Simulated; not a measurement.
`F[SiH](F)[SiH3]` + `OB(Cl)CF` → `FCB(Cl)O[SiH3]` + `F[SiH2]F`  (cleavage of the Si–Si bond)

Calculated with an electronic-structure code (gas phase, PBE0-D4/def2-TZVP geometries, no zero-point term in ΔE). CCSD(T)/CBS adds triple-zeta CCSD(T) − MP2 to the extrapolated MP2 energy (def2 sets, frozen cores). This one scheme is used for every species. DFT in def2-TZVPP. B3LYP here is the variant with VWN-RPA as its local correlation; programs differ in this. One conformer a species, not always the lowest.

Question: Is it downhill or uphill in electronic energy at CCSD(T)/CBS, and by how much? (Estimate.)

Answer: Computed: Downhill: ΔE = -112.1 kJ/mol.

Question: What do these levels give: PBE-D4, PBE0-D4, B2PLYP, PBE, r2SCAN, PBE0, B3LYP, HF/def2-QZVPP, MP2/def2-QZVPP, SCS-MP2/def2-QZVPP, HF/CBS(def2), CCSD/CBS(def2)? (Estimate.)

Answer: Computed: PBE-D4 -80.8, PBE0-D4 -90.5, B2PLYP -113.4, PBE -79.4, r2SCAN -100.8, PBE0 -89.2, B3LYP -106.0, HF/def2-QZVPP -136.8, MP2/def2-QZVPP -122.6, SCS-MP2/def2-QZVPP -125.5, HF/CBS(def2) -137.1, CCSD/CBS(def2) -114.7 kJ/mol.

Largest T1 diagnostic among the species: 0.013.

In def2-TZVPP, CCSD(T) changes the Hartree–Fock value by +22.9 kJ/mol (the triples alone add +2.6 kJ/mol) and MP2 changes it by +13.0 kJ/mol. From PBE to PBE0 (25 % exact exchange), in def2-TZVPP and without D4, ΔE moves by −9.8 kJ/mol.

Wall times of runs on species here (5 to 11 atoms): PBE-D4/def2-TZVPP single point (4 runs), 0.55 to 2.9 s each; PBE0-D4/def2-TZVP vibrational analysis (3 runs), 4.1 s to 2 min each. They ran on 2 to 4 threads of Arm Neoverse V2 (where recorded). Some hosts were shared, so the times are rough. The program was a development build.
